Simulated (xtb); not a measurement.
xtb input (GFN2-xTB):

```bash
xtb mol.xyz --gfn 2 --ohess tight --chrg -1 --uhf 1
```
mol.xyz:
```
3

Mg     0.05433428    -0.00236356     0.03241504
I     -0.21027111     1.99147289    -1.65208784
I      0.19691672    -1.98174640     1.65563064
```

End of the output:

```
   ------------------------------------------------------------------------
    298.15    0.594742E-02    0.669520E-02    0.386076E-01   -0.319124E-01
   ------------------------------------------------------------------------

         :::::::::::::::::::::::::::::::::::::::::::::::::::::
         ::                  THERMODYNAMIC                  ::
         :::::::::::::::::::::::::::::::::::::::::::::::::::::
         :: total free energy          -8.535061088675 Eh   ::
         ::.................................................::
         :: total energy               -8.503148726874 Eh   ::
         :: zero point energy           0.000747780226 Eh   ::
         :: G(RRHO) w/o ZPVE           -0.032660142027 Eh   ::
         :: G(RRHO) contrib.           -0.031912361801 Eh   ::
         :::::::::::::::::::::::::::::::::::::::::::::::::::::

optimized geometry written to: xtbopt.xyz

           -------------------------------------------------
          | TOTAL ENERGY               -8.503148726874 Eh   |
          | TOTAL ENTHALPY             -8.496453522672 Eh   |
          | TOTAL FREE ENERGY          -8.535061088675 Eh   |
          | GRADIENT NORM               0.000020763490 Eh/α |
          | HOMO-LUMO GAP               6.895026923272 eV   |
           -------------------------------------------------

------------------------------------------------------------------------
------------------------------------------------------------------------
 total:
 SCF:
 ANC optimizer:
 analytical hessian:
```
